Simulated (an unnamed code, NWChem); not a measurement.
# Ligand exchange: GeH(CH3)2Br + SiH3(InH2) → GeH(CH3)2(SiH3) + InH2Br

Species: GeH(CH3)2Br, singlet; SiH3(InH2), singlet; GeH(CH3)2(SiH3), singlet; InH2Br `[Br][InH2]`, singlet. The partners trade Br for SiH3: Ge–Br and In–SiH3 bonds give way to Ge–SiH3 and In–Br.

Shapes, held fixed at every level: PBE0-D4/def2-TZVP. Programs: the unnamed code. Electronic energies: no zero-point or thermal term.

Estimate ΔE of this reaction.

The highest level, CCSD(T)/def2-TZVPP, gives ΔE = -35.9 kJ/mol; the levels span -38.8 to -35.6. The column of differences is taken from that level and isn't an error. No measured value is set beside it here. For atoms past krypton def2 sets carry core potentials with scalar relativity. Relativity is left out for Br, Ge unless named. Correlated rows may include outer-core shells of Br, Ge, In, which these sets cover unevenly.

| level | kind | ΔE (kJ/mol) | less CCSD(T)/def2-TZVPP |
| --- | --- | --- | --- |
| HF/def2-TZVPP | Hartree–Fock | -38.7 | -2.8 |
| r2SCAN-D4/def2-TZVPP | meta-GGA | -38.8 | -2.9 |
| B3LYP-D4/def2-TZVPP | global hybrid | -37.6 | -1.7 |
| PBE0-D4/def2-TZVPP | global hybrid | -36.0 | -0.1 |
| B2PLYP/def2-TZVPP | double hybrid | -37.2 | -1.3 |
| CCSD/def2-TZVPP | coupled cluster or CI | -35.6 | +0.3 |
| CCSD(T)/def2-TZVPP | coupled cluster or CI | -35.9 | 0.0 |

Cost: 22 timed runs behind this (inputs of 4 to 14 atoms) took 1.1 to 97 s of wall time each (median 4.3 s), on 1 to 4 threads of various AMD EPYC and Intel Xeon processors (where recorded), plus one NVIDIA H100 GPU for 6 of the runs. Some hosts and some GPUs were shared, so the times are rough. The unnamed code was a development build.
